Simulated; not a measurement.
Species: Es LXXV. Configuration: [Ne] 3s1 3p6 3d8 (not the ground configuration).

Calculated with a radial shooting solver on a logarithmic mesh with Libxc functionals: Dirac Kohn-Sham, BLYP, spin-unpolarised, spherical densities, finite nucleus; open shells are shared between the two j in proportion to 2j + 1; Fermi nuclear charge, rms radius 5.85 fm (estimated from 0.836 A^(1/3) + 0.57 fm).

Energy parts (Ry):
| part | energy |
|---|---|
| total | -56057.2367 |
| kinetic | 73876.1507 |
| electron-nucleus | -136176.1936 |
| Hartree | 6908.0620 |
| exchange-correlation | -665.2557 |

Orbitals (lengths in bohr, moments of r in powers of bohr):
orbital	occ.	eigenvalue (Ry)	<r>
1s1/2	2	-10608.03	0.01220
2s1/2	2	-2365.180	0.05011
2p1/2	2	-2306.483	0.04006
2p3/2	4	-1894.539	0.05116
3s1/2	1	-880.6753	0.1276
3p1/2	2	-855.2744	0.1188
3p3/2	4	-751.2568	0.1368
3d3/2	3.2	-714.1921	0.1167
3d5/2	4.8	-693.3207	0.1219
4s1/2	0	-449.3986	0.2492
4p1/2	0	-438.1902	0.2425
4p3/2	0	-400.0079	0.2682

The highest occupied level is 3d5/2 at -9433.1 eV. The density falls to 0.001 e/bohr^3 at r = 0.46 bohr. The electron density at the nucleus is 1.088e+07 e/bohr^3. Summed over all electrons, <r^2> = 0.2955 bohr^2, which gives a Langevin (diamagnetic) susceptibility term of -0.234 x 10^-6 cm^3/mol.

The run behind this needed 0.09 s (wall time) on one thread (processor not recorded).
